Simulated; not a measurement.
Species: C2H7ClSi2, charge 0, multiplicity 1. SMILES: C=C[SiH2][SiH2]Cl

Atoms: C1, C2, Si3, Si4, Cl5, H6, H7, H8, H9, H10, H11, H12. Bonds: C1-C2, C1-H6, C1-H7, C2-Si3, C2-H8, Si3-Si4, Si3-H9, Si3-H10, Si4-Cl5, Si4-H11, Si4-H12.

Optimised bond lengths (Å) and angles (degrees) at several levels: r2SCAN/def2-TZVP with the program; B3LYP-D3(BJ)/def2-TZVP with the program; wB97X-V/def2-TZVP with the program.

```tsv
coordinate	r2SCAN/def2-TZVP	B3LYP-D3(BJ)/def2-TZVP	wB97X-V/def2-TZVP
C1-C2	1.334	1.332	1.332
C1-H6	1.087	1.085	[?]
C2-Si3	1.859	1.861	[?]
C2-H8	1.090	1.087	1.090
Si3-Si4	2.345	2.345	[?]
Si3-H9	1.489	1.485	[?]
Si3-H10	1.489	1.484	[?]
Si4-Cl5	2.073	2.084	[?]
C2-C1-H6	121.9	121.9	[?]
C2-C1-H7	122.0	122.1	122.0
```

### Question
Complete the blanks.

### Answer

- C1-H6, wB97X-V/def2-TZVP: 1.088
- C2-Si3, wB97X-V/def2-TZVP: 1.865
- Si3-Si4, wB97X-V/def2-TZVP: 2.343
- Si3-H9, wB97X-V/def2-TZVP: 1.488
- Si3-H10, wB97X-V/def2-TZVP: 1.487
- Si4-Cl5, wB97X-V/def2-TZVP: 2.071
- C2-C1-H6, wB97X-V/def2-TZVP: 121.8
